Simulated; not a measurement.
The einsteinium ion Es2+ inside a hard spherical wall (all orbitals vanish at R), configuration held at [Rn] 5f11 and not refilled when levels cross. Calculated with a radial shooting solver on a logarithmic mesh with Libxc functionals: scalar-relativistic Kohn-Sham, LDA (Slater exchange, Perdew-Wang correlation), spin-polarised, spherical densities, point nucleus; open shells are filled with parallel spins first (spin-orbit coupling, left out, can overturn this in heavy ions). Eigenvalues in eV for spin up, with the zero of energy where the potential of the charges vanishes at infinity; a dash marks a level that is unbound or too diffuse for the functional's potential to be trusted. A positive occupied level is held by the wall or, in an anion where self-interaction has pushed it up, behind a barrier. The pressure on the wall is -dE/dV.

R (bohr) = free: E (hartree) -33813.9573; kinetic (hartree) 41295.785; e(5d) -146.82; e(6s) -73.830; e(6p) -39.851; e(5f) -20.004; e(7s, empty) -15.796; e(6d, empty) -13.488; pressure (GPa) 0
R (bohr) = 12: E (hartree) -33813.9573; kinetic (hartree) 41295.785; e(5d) -146.82; e(6s) -73.830; e(6p) -39.851; e(5f) -20.004; e(7s, empty) -15.796; e(6d, empty) -13.488; pressure (GPa) < 0.0001
R (bohr) = 10: E (hartree) -33813.9573; kinetic (hartree) 41295.785; e(5d) -146.82; e(6s) -73.830; e(6p) -39.851; e(5f) -20.004; e(7s, empty) -15.796; e(6d, empty) -13.488; pressure (GPa) < 0.0001
R (bohr) = 5: E (hartree) -33813.9514; kinetic (hartree) 41295.841; e(5d) -146.58; e(6s) -73.639; e(6p) -39.685; e(5f) -19.792; e(7s, empty) -14.103; e(6d, empty) -12.713; pressure (GPa) 1.26
R (bohr) = 4: E (hartree) -33813.8946; kinetic (hartree) 41296.315; e(5d) -145.41; e(6s) -72.689; e(6p) -38.790; e(5f) -18.715; e(7s, empty) -8.850; e(6d, empty) -10.262; pressure (GPa) 22.3
R (bohr) = 2: E (hartree) -33802.6564; kinetic (hartree) 41351.405; e(5d) -100.24; e(6s) -30.370; e(6p) 15.682; e(5f) 26.001; e(7s, empty) 158.76; e(6d, empty) 74.047; pressure (GPa) 19200
R (bohr) = 1.5: E (hartree) -33760.1621; kinetic (hartree) 41522.480; e(5d) -28.737; e(6s) 75.408; e(6p) 154.32; e(5f) 107.51; e(7s, empty) 479.58; e(6d, empty) 252.09; pressure (GPa) 190000

Run times: 7 timed runs behind this needed 0.35 to 0.49 s of wall time each (median 0.47 s), on one thread (processor not recorded).
